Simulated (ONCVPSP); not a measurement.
# Pu ONCV: all-electron and pseudo phase curves

plutonium, optimised norm-conserving Vanderbilt (ONCV), made with ONCVPSP 4.0.1 (PBE, fully relativistic). Core [Xe] 4f14 5d10, reference 5f6 6s2 6p6 7s2. Waves: 6s+7s: rc 2.30 bohr, ncon 4, nbas 9, qcut 4.2 1/bohr, 2 projectors; 6p: rc 1.65 bohr, ncon 4, nbas 8, qcut 5.9 1/bohr, 2 projectors, debl 2.6 Ha; d scattering state at 0.18 Ha: rc 2.30 bohr, ncon 4, nbas 8, qcut 4.4 1/bohr, 1 projector; 5f: rc 1.70 bohr, ncon 3, nbas 8, qcut 11.4 1/bohr, 1 projector. Local part: polynomial inside 1.55 bohr (lpopt 3, dvloc0 2 Ha). Core correction: none.

Open shells are filled in proportion to 2j + 1.

In the d channel the program set the typed energies aside and used 0.050 Ha (j = l + 1/2; the other j can differ).

The phase is arctan(r·R′/R) of the radial function R(r), unwrapped; energies in Ha, scanned from -3 to 5 Ha. A pole is an energy at which the radial function vanishes at the test radius. The pseudo phase is shifted by a multiple of π to meet the all-electron one at the reference energy, and phase errors are pseudo minus all-electron; the curves can meet again beyond the range given. Levels narrower than the energy grid can be missing from the lists of poles.

| channel | radius (bohr) | reference energy (Ha) | poles, all-electron | poles, pseudo | unbroken range about the reference energy with phases within 0.05 rad | phase error 1 Ha above the reference energy (rad) |
| --- | --- | --- | --- | --- | --- | --- |
| s | 2.34 | -0.14 | -1.59, 3.49 | -1.59, 2.72, 4.36 | below 2.6 | -0.010 |
| p3/2 | 1.67 | -0.74 | 2.63 | 2.62 | below 5.0 | -0.000 |
| p1/2 | 1.67 | -1.10 | 1.24 | 1.24 | the whole range | -0.000 |
| d5/2 | 2.34 | 0.05 | 1.46 | 1.31, 4.23 | below 1.6 | -0.017 |
| d3/2 | 2.34 | 0.05 | 1.32 | 1.21, 4.29 | below 1.6 | -0.015 |
| f7/2 | 1.72 | -0.05 | 0.69 | 0.72 | below 1.9 | +0.012 |
| f5/2 | 1.72 | -0.09 | 0.61 | 0.64 | below 1.8 | +0.013 |

Note: no bound ghost flagged; GHOST(+) flagged for s at 82.4 eV.

Phases in the f5/2 channel:

```tsv
E (Ha)	all-electron	pseudo
-2.98	1.257	1.260
-2.54	1.218	1.222
-2.10	1.161	1.166
-1.66	1.068	1.075
-1.22	0.881	0.892
-0.78	0.365	0.383
-0.34	-0.765	-0.762
0.10	-1.332	-1.331
0.54	-1.547	-1.541
0.98	-1.673	-1.659
1.42	-1.778	-1.751
1.86	-1.897	-1.843
2.30	-2.069	-1.957
2.74	-2.389	-2.127
3.18	-3.038	-2.425
3.62	-3.776	-2.969
4.06	-4.164	-3.623
4.50	-4.352	-4.036
4.94	-4.458	-4.253
```

The phases are scanned on a grid, which can step over a narrow ghost, so a range of agreement may be shorter than given.

The ONCVPSP run behind this took 5.8 s on one thread (processor not recorded).
